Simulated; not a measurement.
Sg2+, 104 electrons, occupied as [Rn] 5f14 6d2.5 7s1 6f0.5 (fractional occupations, a model configuration).

Method: Dirac Kohn-Sham, PBEsol, spin-unpolarised, spherical densities, point nucleus; open shells fill j = l - 1/2 first; computed with a radial shooting solver on a logarithmic mesh with Libxc functionals.

Energy parts (Ry):
| part | energy |
|---|---|
| total | -81635.3548 |
| kinetic | 111657.5285 |
| electron-nucleus | -221521.1602 |
| Hartree | 29468.6719 |
| exchange-correlation | -1240.3950 |

Orbitals (lengths in bohr, moments of r in powers of bohr; <r^-3> diverges for s and p1/2):
| orbital | occ. | eigenvalue (Ry) | <r^-3> | <r> | <r^2> |
|---|---|---|---|---|---|
| 1s1/2 | 2 | -12194.14 | - | 0.01082 | 0.0001688 |
| 2s1/2 | 2 | -2414.181 | - | 0.04452 | 0.002428 |
| 2p1/2 | 2 | -2335.445 | - | 0.03520 | 0.001611 |
| 2p3/2 | 4 | -1748.022 | 59860 | 0.04758 | 0.002765 |
| 3s1/2 | 2 | -636.9439 | - | 0.1172 | 0.01592 |
| 3p1/2 | 2 | -601.7599 | - | 0.1092 | 0.01409 |
| 3p3/2 | 4 | -461.4649 | 15840 | 0.1313 | 0.02009 |
| 3d3/2 | 4 | -410.1769 | 2858 | 0.1122 | 0.01480 |
| 3d5/2 | 6 | -384.6990 | 1994 | 0.1184 | 0.01634 |
| 4s1/2 | 2 | -176.7250 | - | 0.2522 | 0.07203 |
| 4p1/2 | 2 | -160.3709 | - | 0.2487 | 0.07068 |
| 4p3/2 | 4 | -121.2960 | 4512 | 0.2899 | 0.09551 |
| 4d3/2 | 4 | -96.79270 | 788.0 | 0.2821 | 0.09169 |
| 4d5/2 | 6 | -90.16048 | 531.5 | 0.2934 | 0.09896 |
| 4f5/2 | 6 | -57.88954 | 141.6 | 0.2738 | 0.08681 |
| 4f7/2 | 8 | -55.98629 | 129.6 | 0.2792 | 0.09007 |
| 5s1/2 | 2 | -44.00326 | - | 0.5053 | 0.2858 |
| 5p1/2 | 2 | -37.05380 | - | 0.5177 | 0.3014 |
| 5p3/2 | 4 | -26.37899 | 1223 | 0.6019 | 0.4069 |
| 5d3/2 | 4 | -16.54126 | 187.9 | 0.6471 | 0.4753 |
| 5d5/2 | 6 | -14.99756 | 123.9 | 0.6742 | 0.5159 |
| 6s1/2 | 2 | -8.17346 | - | 1.080 | 1.301 |
| 6p1/2 | 2 | -5.93828 | - | 1.178 | 1.557 |
| 6p3/2 | 4 | -4.06615 | 199.0 | 1.429 | 2.293 |
| 5f5/2 | 6 | -3.80943 | 21.18 | 0.8518 | 0.8595 |
| 5f7/2 | 8 | -3.53708 | 18.87 | 0.8754 | 0.9096 |
| 7s1/2 | 1 | -1.72897 | - | 2.612 | 7.602 |
| 6d3/2 | 2.5 | -1.71625 | 16.88 | 1.957 | 4.389 |
| 6d5/2 | 0 | -1.58245 | 10.53 | 2.072 | 4.918 |
| 6f5/2 | 0.5 | -0.42072 | 0.1576 | 5.613 | 35.96 |
| 6f7/2 | 0 | -0.41876 | 0.1512 | 5.662 | 36.53 |

The highest occupied level is 6f5/2 at -5.724 eV. The configuration is held as typed, so some empty levels lie below it. The density falls to 0.001 e/bohr^3 at r = 4.19 bohr. Summed over all electrons, <r^2> = 74.86 bohr^2, which gives a Langevin (diamagnetic) susceptibility term of -59.3 x 10^-6 cm^3/mol.

Run on one thread of a shared host, so times are rough (Arm Neoverse N1): 0.34 s of CPU time, 0.34 s wall, 16 iterations on 2626 mesh points.
